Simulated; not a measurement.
No4+, 98 electrons, occupied as [Rn] 5f12. Method: scalar-relativistic Kohn-Sham, PBEsol, spin-polarised, spherical densities, point nucleus; open shells are filled with parallel spins first (spin-orbit coupling, left out, can overturn this in heavy ions); computed with a radial shooting solver on a logarithmic mesh with Libxc functionals.

Local quantities along the radius. ELF = 1/(1 + alpha^2) is the electron localisation function; alpha = (tau - tau_W)/tau_unif compares the Pauli kinetic energy density with that of the uniform gas (summed over spins); s = |grad rho|/(2 (3 pi^2)^(1/3) rho^(4/3)) is the reduced gradient; r v_xc is r times the local exchange-correlation potential of spin up (hartree bohr). tau is taken from the large components.

r (bohr)     ELF    alpha       s   r v_xc
0.0008791  1.000  0.01740   1.029  -0.1611
0.001015   1.000  0.01906  0.9607  -0.1735
0.001172   1.000  0.02107  0.9015  -0.1874
0.001354   0.999  0.02349  0.8508  -0.2029
0.001564   0.999  0.02648  0.8081  -0.2200
0.001806   0.999  0.03020  0.7728  -0.2386
0.002103   0.999  0.03522  0.7431  -0.2599
0.002428   0.998  0.04140  0.7217  -0.2815
0.002804   0.998  0.04951  0.7067  -0.3043
0.003239   0.996  0.06039  0.6979  -0.3279
0.00374    0.994  0.07530  0.6952  -0.3521
0.004319   0.991  0.09619  0.6985  -0.3764
0.005029   0.984   0.1282  0.7082  -0.4015
0.005807   0.971   0.1731  0.7225  -0.4241
0.006707   0.945   0.2404  0.7403  -0.4447
0.007746   0.895   0.3421  0.7581  -0.4629
0.008945   0.804   0.4942  0.7696  -0.4781
0.01033    0.664   0.7115  0.7639  -0.4908
0.01193    0.506   0.9879  0.7264  -0.5020
0.01389    0.381    1.274  0.6396  -0.5158
0.01604    0.335    1.410  0.5196  -0.5373
0.01853    0.362    1.328  0.3971  -0.5753
0.02139    0.456    1.092  0.3123  -0.6317
0.02471    0.584   0.8433  0.2824  -0.6987
0.02853    0.692   0.6674  0.2992  -0.7654
0.03322    0.747   0.5824  0.3486  -0.8253
0.03836    0.735   0.6001  0.4085  -0.8655
0.04431    0.651   0.7317  0.4613  -0.8862
0.05117    0.502   0.9951  0.4744  -0.8912
0.05909    0.374    1.293  0.4101  -0.8972
0.06825    0.358    1.339  0.2874  -0.9371
0.07945    0.473    1.054  0.2018   -1.034
0.09176    0.623   0.7785  0.2145   -1.139
0.106      0.698   0.6580  0.2890   -1.214
0.1224     0.659   0.7188  0.3824   -1.237
0.1413     0.497    1.006  0.4365   -1.211
0.1632     0.339    1.397  0.3639   -1.181
0.19       0.370    1.305  0.2000   -1.250
0.2195     0.556   0.8935  0.1615   -1.384
0.2534     0.692   0.6668  0.2424   -1.489
0.2927     0.698   0.6575  0.3725   -1.506
0.338      0.567   0.8748  0.5025   -1.425
0.3904     0.354    1.349  0.5269   -1.300
0.4508     0.303    1.516  0.3593   -1.260
0.5249     0.484    1.033  0.2356   -1.363
0.6061     0.627   0.7713  0.2802   -1.448
0.7        0.620   0.7825  0.3739   -1.472
0.8085     0.537   0.9290  0.4502   -1.438
0.9337     0.466    1.070  0.4861   -1.384
1.078      0.463    1.077  0.5065   -1.337
1.255      0.511   0.9778  0.5705   -1.286
1.45       0.542   0.9191  0.7086   -1.210
1.674      0.512   0.9772  0.9485   -1.091
1.934      0.402    1.220   1.344  -0.9201
2.233      0.234    1.809   2.010  -0.7078
2.579      0.089    3.195   3.183  -0.5392
3.002      0.019    7.131   5.591  -0.4503
3.467      0.003    18.96   10.46  -0.3408
4.004      0.000    64.25   21.64  -0.2079
4.625      0.000    285.0   50.10  -0.1064

On this mesh the ELF has minima near r = 0.016, 0.068, 0.16, 0.45, 1.1 bohr, which separate the shells, and maxima near 0.033 (0.75), 0.11 (0.70), 0.29 (0.70), 0.61 (0.63), 1.4 (0.54).

The run behind this took 0.37 s on one thread (processor not recorded).
